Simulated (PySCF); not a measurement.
Several orderings of computed values.

All species are isolated and taken at one optimised geometry, non-relativistic unless stated. Electronic properties by PySCF.

Dipoles, sizes and rotational constants follow the conformer. The torsions of the flexible species, by atom-mapped SMILES:
- `[CH2:1]=[N+:2]([CH3:3])[CH2:4][CH:5]1[CH2:6][CH2:7]1`: C1–N2–C4–C5 5°, N2–C4–C5–C6 -80°
- `[CH2:1]=[CH:2][c:3]1[pH:4][cH:5][cH:6][c:7]1[CH2:8][CH3:9]`: C1–C2–C3–P4 -6°, C6–C7–C8–C9 99°
- `[CH3:1][CH2:2][CH2:3][C:4]1=[CH:5][CH:6]=[C:7]([Cl:8])[SiH2:9]1`: C1–C2–C3–C4 80°, C2–C3–C4–C5 105°
- `[CH:1]#[C:2][C@@H:3]1[CH2:4][C@:5]12[CH2:6][C@H:7]2[S:8][SiH3:9]`: C6–C7–S8–Si9 -77°
- `[CH3:1]/[CH:2]=[C:3]1/[C@@H:4](/[CH:5]=[N:6]\[CH3:7])[C@H:8]1[CH2:9][CH3:10]`: C3–C4–C5–N6 -151°, C4–C8–C9–C10 -72°
- `[CH2:1]=[CH:2][p:3]1[cH:4][cH:5][c:6]([CH3:7])[c:8]1[CH3:9]`: C1–C2–P3–C4 -35°
- `[CH3:1][N:2]([CH3:3])[SiH2:4][CH2:5]/[CH:6]=[CH:7]\[Cl:8]`: C1–N2–Si4–C5 -168°, N2–Si4–C5–C6 170°, Si4–C5–C6–C7 97°
- `[CH3:1][N:2]([CH:3]=[O:4])[SiH2:5][N:6]([SiH3:7])[SiH3:8]`: C1–N2–C3–O4 -179°, C1–N2–Si5–N6 -2°, N2–Si5–N6–Si7 92°
- `[CH3:1][Si@H:2]([SiH3:3])[CH2:4][SiH2:5][S:6][SiH3:7]`: C1–Si2–C4–Si5 -179°, Si2–C4–Si5–S6 54°, C4–Si5–S6–Si7 55°

The conformers of `FC(F)O[C@@]12CCCC[C@@H]1O2` aren't listed.

Task: Rank by HOMO–LUMO gap, highest first (PBE0/pcSseg-1 at GFN2-xTB geometries).
A. `FC(F)O[C@@]12CCCC[C@@H]1O2`
B. `CCCC1=CC=C(Cl)[SiH2]1`
C. `C#C[C@@H]1C[C@]12C[C@H]2S[SiH3]`
D. `C/C=C1/[C@@H](/C=N\C)[C@H]1CC`
E. `C=Cp1ccc(C)c1C`
F. `C=Cc1[pH]ccc1CC`
G. `C=[N+](C)CC1CC1`

Result: A (9.58 eV), C (7.06 eV), D (6.65 eV), G (5.75 eV), E (5.23 eV), B (4.70 eV), F (4.54 eV).

Task: Rank by dipole moment, lowest first (PBE0/pcSseg-1 at GFN2-xTB geometries).
A. `C=Cp1ccc(C)c1C`
B. `[SiH2](C[Si@@H]([SiH3])C)S[SiH3]`
C. `C/C=C1/[C@@H](/C=N\C)[C@H]1CC`
D. `CN(C)[SiH2]C/C=C\Cl`
E. `CN(C=O)[SiH2]N([SiH3])[SiH3]`
F. `C#C[C@@H]1C[C@]12C[C@H]2S[SiH3]`

Result: F (1.24 D), A (1.41 D), D (1.67 D), C (2.29 D), B (2.61 D), E (3.50 D).

Task: By how much do the two ends of that ranking differ?

Result: By 2.26 D, between `CN(C=O)[SiH2]N([SiH3])[SiH3]` and `C#C[C@@H]1C[C@]12C[C@H]2S[SiH3]`.

Task: Rank by HOMO energy, highest first (PBE0/pcSseg-1 at GFN2-xTB geometries).
A. `C=Cc1[pH]ccc1CC`
B. `CN(C)[SiH2]C/C=C\Cl`
C. `C#C[C@@H]1C[C@]12C[C@H]2S[SiH3]`
D. `C=Cp1ccc(C)c1C`

Result: A (-6.06 eV), D (-6.24 eV), B (-6.34 eV), C (-6.85 eV).

Task: By how much do the two ends of that ranking differ?

Result: By 0.79 eV, between `C=Cc1[pH]ccc1CC` and `C#C[C@@H]1C[C@]12C[C@H]2S[SiH3]`.

Task: Rank by smallest rotational constant, highest first (GFN2-xTB).
A. `C=[N+](C)CC1CC1`
B. `C=Cc1[pH]ccc1CC`
C. `C/C=C1/[C@@H](/C=N\C)[C@H]1CC`
D. `CN(C)[SiH2]C/C=C\Cl`
E. `CN(C=O)[SiH2]N([SiH3])[SiH3]`
F. `C#C[C@@H]1C[C@]12C[C@H]2S[SiH3]`

Result: A (1.363 GHz), B (0.809 GHz), E (0.685 GHz), C (0.612 GHz), D (0.541 GHz), F (0.472 GHz).

Run times: 10 timed runs behind this (PBE0/pcSseg-1 NMR shielding; inputs of 19 to 25 atoms) needed 25 s to 2.5 min of wall time each (median 63 s), on one thread of various Arm Neoverse and Intel Xeon processors (where recorded). Some hosts were shared with other jobs, which can slow a run.
